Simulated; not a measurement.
Coupled-cluster diagnostics for BC₄.

Geometry of the doublet (r2SCAN-D4/def2-SVP):

```xyz
5

B    -0.368    1.035   -0.161
C    -1.424   -0.004    0.281
C     1.025    0.390    0.244
C     1.071   -0.782   -0.392
C    -0.304   -0.638    0.028
```

Correlated methods freeze 5 core orbitals. Another isomer (doublet) lies 1.23 eV lower at PBE0-D4/def2-TZVP; other spin states weren't run for this one.

Task: Estimate the CCSD(T) correlation energy, the shares of MP2 and (T), T1 and the reference's ⟨S²⟩ for: charge 0, doublet, own geometry in def2-TZVPP; and the rough time on 4 threads of Intel Xeon Platinum 8259CL on a shared host.

Result: 
| state | basis | correlation (eV) | MP2 share (%) | (T) share (%) | T1 | ⟨S²⟩ (pure) | wall time | remarks |
| --- | --- | --- | --- | --- | --- | --- | --- | --- |
| charge 0, doublet, own geometry | def2-TZVPP | -19.154 | 89.7 | 7.1 | 0.056 | 1.17 (0.75) | 31 s | large T1 (0.056), spin-contaminated (⟨S²⟩ 1.17) |
Customary marks for T1 are 0.02 (closed shells), 0.045 (open shells) and about 0.05 (3d metals). T1 exceeds 0.02 in 1 of 1 rows and 0.045 in 1; the higher it lies, the less the single-reference result can be trusted.
